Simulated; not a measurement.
Reactions of `[GeH3][CH2]N1C=C1`.

Gas-phase electronic energies from the program, PBE0-D4/def2-TZVP geometries. CBS: MP2 limit from def2 TZ/QZ plus the TZ coupled-cluster correction, frozen cores. This one scheme is used for every species. DFT in def2-TZVPP. For Ge outer-core shells are correlated without core-valence functions, which leaves a few kJ/mol of doubt a bond. Scalar relativity is left out up to krypton. Each species was taken in one conformer, which may not be the lowest.

| reaction | ωB97X-V (kJ/mol) | CCSD(T)/CBS(def2) (kJ/mol) |
| --- | --- | --- |
| `[GeH3][CH2]N1C=C1` + `O=CO` → `O=C(O)[CH2][GeH3]` + `C1=CN1` | -56 | -55 |
| `[GeH3][CH2]N1C=C1` + `N[SiH3]` → `[SiH3][NH][GeH3]` + `CN1C=C1` | -29 | -26 |
| `[GeH3][CH2]N1C=C1` + `NBS` → `NB[S][GeH3]` + `CN1C=C1` | -64 | -61 |
| `[GeH3][CH2]N1C=C1` + `C=N` → `C=N[CH2][GeH3]` + `C1=CN1` | -6 | -4 |
| `[GeH3][CH2]N1C=C1` + `NCF` → `N[CH](F)[GeH3]` + `CN1C=C1` | 13 | 17 |
| `[GeH3][CH2]N1C=C1` + ethanol → `OC[CH2][GeH3]` + `CN1C=C1` | -1 | -1 |
| `[GeH3][CH2]N1C=C1` + `O[SiH](Cl)Cl` → `Cl[SiH](Cl)[O][GeH3]` + `CN1C=C1` | -64 | -59 |
| `[GeH3][CH2]N1C=C1` + acetic acid → `CC(=O)[O][GeH3]` + `CN1C=C1` | -54 | -49 |

Largest T1 diagnostic: 0.016, for `O=CO`.

Wall-clock times of runs on species here (5 to 12 atoms): PBE0-D4/def2-TZVPP single point (19 runs), 0.6 to 8.5 s each; PBE0-D4/def2-TZVP vibrational analysis (13 runs), 11 s to 3.2 min each. They ran on 2 to 4 threads of various AMD EPYC, Arm Neoverse and Intel Xeon processors (where recorded). Some hosts were shared, so the times are rough. The program was a development build.
